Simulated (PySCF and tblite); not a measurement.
**Conformer ensemble of C₅H₅F₃, numbered as in [CH:1]#[C:2][CH2:3][CH2:4][C:5]([F:6])([F:7])[F:8]**

The ensemble was built from 90 distance-geometry starts (ETKDG and KDG, MMFF94s, GFN2-xTB) and rests on PBE0-D3(BJ)/def2-SVP geometries. Free energies are PBE0-D3(BJ)/def2-TZVP single points with GFN2-xTB rigid-rotor and vibrational terms (modes under about 100 cm⁻¹ blended into free rotors). Symmetry numbers and mirror images are counted. Conformers within 4 kcal/mol (GFN2-xTB free energy) were kept, 7 at most. GIAO shieldings: PBE0/pcSseg-1. Couplings: B3LYP/pcSseg-1 with pcJ-1 on H, F (gas phase; spin-dipole term only for pairs with B, N, F, Si or P). Couplings are for ¹⁹F, ¹H; a prime marks the second kind of pair between the same two sets of atoms. Shifts are against TMS (¹H), TMS (¹³C), CFCl3 (¹⁹F) at the same level. (PySCF 2.14, tblite 0.8.)

Torsions listed: C2–C3–C4–C5. Of a mirror pair one member is shown.

```tsv
conformer	shape	symmetry	E(GFN2) kcal/mol	E(DFT) kcal/mol	G(298.15 K) kcal/mol	weight %	dipole D
1	-179°	Cs	0.00	0.00	0.00	88.5	1.58
2	72°	C1 (pair)	0.86	1.42	1.21	11.5	2.23
```

Weights (%) against temperature:

```tsv
T (K)	1	2	S(mix) cal/mol/K
250	92.6	7.4	0.63
273.15	90.7	9.3	0.74
298.15	88.5	11.5	0.86
323.15	86.4	13.6	0.98
373.15	82.4	17.6	1.17
```

Averaged shifts at 298.15 K. ¹H: 2.38 (H3, 2H), 2.02 (H4, 2H), 1.91 (H1, 1H) ppm. ¹³C: 130.8 (C5), 84.1 (C2), 76.2 (C1), 36.4 (C4), 14.0 (C3) ppm. ¹⁹F: -84.1 (F6/F7/F8) ppm.

Averaged couplings (Hz): ⁴J(H3,F6) -0.5, ³J(H4,F6) 9.7, ⁴J(H1,H3) -4.3, ²J(H3,H3) -19.4, ³J(H3,H4) 5.2, ³J(H3,H4′) 14.1, ²J(H4,H4) -16.0. Computed couplings to fluorine can be off by tens of per cent at such levels.

Coordinates of conformer 1 (Å):

```xyz
13

C     2.646   -1.505   -0.161
C     1.600   -1.019    0.207
C     0.341   -0.421    0.627
C    -0.339    0.356   -0.499
C    -1.625    1.003   -0.058
F    -2.501    0.100    0.400
F    -2.208    1.650   -1.069
F    -1.422    1.888    0.925
H     3.575   -1.940   -0.480
H     0.522    0.253    1.481
H    -0.338   -1.209    0.992
H     0.319    1.151   -0.877
H    -0.574   -0.308   -1.344
```

Unscaled ¹⁹F shifts at such levels can be off by tens of ppm; differences between conformers or isomers are more reliable. Shifts are unscaled: against experiment ¹³C can be off by 15 ppm or more and ¹H by 0.8 ppm.

Search and properties took 2.2 min on 1 thread of Intel Xeon 6975P-C (shared host) (rough), launched as `OMP_NUM_THREADS=1 python ens_run.py task.json out`.
